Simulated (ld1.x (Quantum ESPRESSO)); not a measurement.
**Scattering properties, TM semilocal potential for bromine**

- Element: bromine (Br)
- Generator: ld1.x (Quantum ESPRESSO) 7.5
- Type: norm-conserving Troullier–Martins (semilocal form)
- Functional: PBEsol
- Relativity: scalar-relativistic
- Frozen core: [Ne] 3s2
- Valence charge: 23
- Reference configuration: 3p6 3d10 4s2 4p4 (charge +1)
- Partial waves: 4s (bound): rc 1.55 bohr; 3d (bound): rc 0.50 bohr; 3p (bound): rc 0.65 bohr
- Local potential: the p channel
- Core correction: none

Occupied shells without a wave of their own: 4p. They enter only through the test configuration that unscreens the potential.

The phase is arctan(r·u′/u) with u = r·R(r), unwrapped; energies in Ry, scanned from -16 to 5 Ry. A pole is an energy at which the radial function vanishes at the test radius. The pseudo phase is shifted by a multiple of π to meet the all-electron one at the reference energy, and phase errors are pseudo minus all-electron; the curves can meet again beyond the range given. Levels narrower than the energy grid can be missing from the lists of poles.

```
channel  radius (bohr)  reference energy (Ry)  poles, all-electron  poles, pseudo  unbroken range about the reference energy with phases within 0.05 rad  phase error 1 Ry above the reference energy (rad)
      s           1.69                  -2.23                 1.70           1.50                                                              below 4.6                                             -0.002
      p           1.69                 -13.56         -13.53, 3.67   -13.53, 3.60                                                        the whole range                                             +0.000
      d           1.69                  -5.73                -5.63          -5.63                                                        the whole range                                             +0.000
```

A Bessel basis up to 400 Ry misses an occupied level by 0.29 Ry, so cutoffs and ghosts were not judged.

Phases in the d channel:

```tsv
E (Ry)	all-electron	pseudo
-16.00	1.418	1.418
-15.04	1.412	1.412
-14.08	1.407	1.407
-13.12	1.400	1.400
-12.16	1.393	1.393
-11.20	1.384	1.384
-10.24	1.373	1.373
-9.28	1.361	1.361
-8.32	1.345	1.345
-7.36	1.320	1.320
-6.40	1.256	1.256
-5.44	-1.707	-1.706
-4.48	-1.822	-1.822
-3.52	-1.872	-1.872
-2.56	-1.929	-1.929
-1.60	-2.013	-2.012
-0.64	-2.157	-2.156
0.32	-2.463	-2.461
1.28	-3.183	-3.177
2.24	-3.988	-3.983
3.20	-4.351	-4.348
4.16	-4.516	-4.515
```

Time and hardware: the calculation behind this needed 3 s (wall time) on one thread (processor not recorded).
